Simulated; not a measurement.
Neutral tennessine, 117 electrons, occupied as [Rn] 5f14 6d10 7s2 7p5 (a chosen configuration; the ground configuration is not known). All-electron calculation, scalar-relativistic Kohn-Sham, AM05, spin-unpolarised, spherical densities, finite nucleus; Fermi nuclear charge, rms radius 6.13 fm (estimated from 0.836 A^(1/3) + 0.57 fm). Program: a radial shooting solver on a logarithmic mesh with Libxc functionals.

Unscreened Slater integrals over Kohn-Sham orbitals (eV).

integral     value
F0(7p,7p)   8.6523
F2(7p,7p)   4.6670
F0(7p,7s)   10.090
G1(7p,7s)   4.7068
F0(7p,6d)   10.659
F2(7p,6d)   3.5756
G1(7p,6d)   1.4036
G3(7p,6d)   1.1666
F0(7p,6p)   10.968
F2(7p,6p)   2.6553
G0(7p,6p)  0.38669
G2(7p,6p)  0.54458
F0(7s,7s)   13.114
F0(7s,6d)   14.803
G2(7s,6d)   4.8719
F0(7s,6p)   15.703
G1(7s,6p)   2.0407
F0(6d,6d)   18.177
F2(6d,6d)   9.7982
F4(6d,6d)   6.6599
F0(6d,6p)   20.338
F2(6d,6p)   10.341
G1(6d,6p)   11.849
G3(6d,6p)   7.5362
F0(6p,6p)   23.866
F2(6p,6p)   13.103

Derived for the open shells (J is the average intra-shell exchange parameter used in DFT+U). 7p: J = F2/5 = 0.9334 eV.

Time and hardware: the calculation behind this took 0.14 s on one thread (processor not recorded).
